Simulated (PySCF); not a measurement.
Job file and geometry (Å, from PBE0-D3(BJ)/def2-SVP) of a spin–spin coupling run on (MeGaSe)3 ring, PySCF, PBE/pcJ-1 Ga:pcSseg-1 Se:pcSseg-1 indirect spin-spin coupling, non-relativistic, gas phase; density fitting, a coarse starting grid and PySCF grid level 2 are the driver's defaults:

```
$ OMP_NUM_THREADS=2 python probes_run.py task.json out

{"job": {"kind": "j", "xc": "PBE", "basis": "pcJ-1"}, "charge": 0, "multiplicity": 1}
Ga     0.740432    -1.164589    -1.704155
C      1.388058    -2.237088    -3.215928
Se    -1.419839    -1.696245    -1.010328
Ga    -1.983679    -0.415705     0.853082
C     -3.766670    -0.778789     1.590585
Se    -0.767947     1.238862     1.955275
Ga     1.265177     1.589373     0.875950
C      2.369160     3.017938     1.646634
Se     2.209720     0.471196    -0.936109
H      2.474911    -2.137435    -3.344294
H      0.891813    -1.888982    -4.135851
H      1.129382    -3.296437    -3.071932
H     -3.872624    -0.356296     2.599603
H     -3.954257    -1.862212     1.624281
H     -4.526860    -0.323075     0.936476
H      3.032687     2.586300     2.412752
H      2.995355     3.489524     0.875571
H      1.738852     3.780601     2.126127
```

**Question.** What does the program print?

**Answer.** 
```
coarse grid: 82032 points
cycle   1  E = -13095.2224676321  dE = -3.693e+00  |g| = 2.761e+00  |ddm| = 4.785e+00
cycle   2  E = -13094.0857769259  dE =  1.137e+00  |g| = 3.643e+00  |ddm| = 3.908e+00
cycle   3  E = -13095.7125380521  dE = -1.627e+00  |g| = 7.175e-01  |ddm| = 3.348e+00
cycle   4  E = -13095.8119128202  dE = -9.937e-02  |g| = 1.984e-01  |ddm| = 8.579e-01
cycle   5  E = -13095.8204388081  dE = -8.526e-03  |g| = 5.548e-02  |ddm| = 2.657e-01
cycle   6  E = -13095.8214965844  dE = -1.058e-03  |g| = 2.088e-02  |ddm| = 9.997e-02
cycle   7  E = -13095.8216210824  dE = -1.245e-04  |g| = 5.826e-03  |ddm| = 2.821e-02
cycle   8  E = -13095.8216273714  dE = -6.289e-06  |g| = 6.810e-04  |ddm| = 4.610e-03
final grid: 161064 points
cycle   9  E = -13095.8214554292  dE = -4.723e-08  |g| = 1.349e-03  |ddm| = 3.593e-03
cycle  10  E = -13095.8214542873  dE =  1.142e-06  |g| = 2.717e-03  |ddm| = 4.272e-03
cycle  11  E = -13095.8214557589  dE = -1.472e-06  |g| = 2.317e-04  |ddm| = 3.055e-03
cycle  12  E = -13095.8214557724  dE = -1.349e-08  |g| = 3.516e-05  |ddm| = 2.938e-04
cycle  13  E = -13095.8214557727  dE = -2.510e-10  |g| = 1.150e-05  |ddm| = 4.807e-05
converged SCF energy = -13095.8214557727

Indirect spin-spin couplings (Hz)
  i      j    bonds     total        FC       PSO       DSO        SD
  1 C    9 H    1    128.967   126.432     1.478     1.056         -
  1 C   10 H    1    122.326   119.610     1.649     1.067         -
  1 C   11 H    1    126.468   123.863     1.543     1.061         -
  1 C   12 H    5      0.359     0.531     0.104    -0.276         -
  1 C   13 H    5     -0.261    -0.113     0.060    -0.208         -
  1 C   14 H    5     -0.273    -0.116     0.072    -0.229         -
  1 C   15 H    5     -0.222    -0.062     0.074    -0.234         -
  1 C   16 H    5     -0.248    -0.097     0.059    -0.210         -
  1 C   17 H    5      0.275     0.448     0.101    -0.274         -
  4 C    9 H    5      0.370     0.542     0.104    -0.276         -
  4 C   10 H    5     -0.277    -0.120     0.072    -0.229         -
  4 C   11 H    5     -0.261    -0.112     0.059    -0.208         -
  4 C   12 H    1    128.643   126.103     1.482     1.058         -
  4 C   13 H    1    126.334   123.730     1.545     1.059         -
  4 C   14 H    1    122.832   120.128     1.640     1.063         -
  4 C   15 H    5     -0.232    -0.070     0.077    -0.239         -
  4 C   16 H    5      0.297     0.467     0.099    -0.270         -
  4 C   17 H    5     -0.243    -0.095     0.056    -0.205         -
  7 C    9 H    5     -0.229    -0.080     0.058    -0.207         -
  7 C   11 H    5      0.158     0.329     0.096    -0.267         -
  7 C   12 H    5     -0.222    -0.074     0.058    -0.206         -
  7 C   15 H    1    122.531   119.817     1.650     1.064         -
  7 C   16 H    1    127.525   124.954     1.513     1.058         -
  7 C   17 H    1    127.666   125.098     1.507     1.061         -
  9 H   10 H    2    -11.388   -12.886     2.913    -1.415         -
  9 H   11 H    2     -9.709   -11.168     2.978    -1.519         -
  9 H   12 H    6     -0.382     0.159     0.437    -0.978         -
  9 H   13 H    6     -0.523    -0.035     0.354    -0.842         -
  9 H   14 H    6     -0.554    -0.032     0.399    -0.921         -
  9 H   15 H    6     -0.404     0.011     0.181    -0.596         -
  9 H   16 H    6     -0.392    -0.002     0.090    -0.480         -
  9 H   17 H    6     -0.533    -0.024     0.363    -0.871         -
 10 H   11 H    2    -12.677   -14.210     2.868    -1.335         -
 10 H   12 H    6     -0.554    -0.031     0.399    -0.922         -
 10 H   13 H    6     -0.448     0.010     0.236    -0.694         -
 10 H   14 H    6     -0.376     0.026     0.180    -0.582         -
 10 H   15 H    6     -0.479     0.043     0.370    -0.892         -
 10 H   16 H    6     -0.414     0.016     0.218    -0.647         -
 10 H   17 H    6     -0.539    -0.037     0.367    -0.870         -
 11 H   12 H    6     -0.523    -0.033     0.351    -0.841         -
 11 H   13 H    6     -0.344     0.010     0.071    -0.425         -
 11 H   14 H    6     -0.453     0.011     0.242    -0.705         -
 11 H   15 H    6     -0.517    -0.045     0.322    -0.794         -
 11 H   16 H    6     -0.533    -0.025     0.356    -0.864         -
 11 H   17 H    6     -0.418     0.133     0.435    -0.985         -
 12 H   13 H    2     -9.745   -11.206     2.971    -1.510         -
 12 H   14 H    2    -11.392   -12.887     2.914    -1.419         -
 12 H   15 H    6     -0.415     0.012     0.199    -0.626         -
 12 H   16 H    6     -0.527    -0.025     0.356    -0.858         -
 12 H   17 H    6     -0.383    -0.002     0.074    -0.455         -
 13 H   14 H    2    -12.688   -14.212     2.872    -1.347         -
 13 H   15 H    6     -0.525    -0.043     0.335    -0.816         -
 13 H   16 H    6     -0.415     0.132     0.437    -0.984         -
 13 H   17 H    6     -0.526    -0.021     0.352    -0.857         -
 14 H   15 H    6     -0.477     0.045     0.374    -0.896         -
 14 H   16 H    6     -0.521    -0.035     0.352    -0.838         -
 14 H   17 H    6     -0.407     0.011     0.206    -0.624         -
 15 H   16 H    2    -12.211   -13.722     2.891    -1.380         -
 15 H   17 H    2    -12.057   -13.570     2.893    -1.379         -
 16 H   17 H    2     -9.591   -11.050     2.971    -1.512         -
```

Size and cost of the density-fitted run: 417 basis functions; peak memory 3.5 GiB.

Run time: the PySCF run behind this (18 atoms in its input) took 61 s of wall time on 2 threads of AMD EPYC 9R45. The host was shared with other jobs.
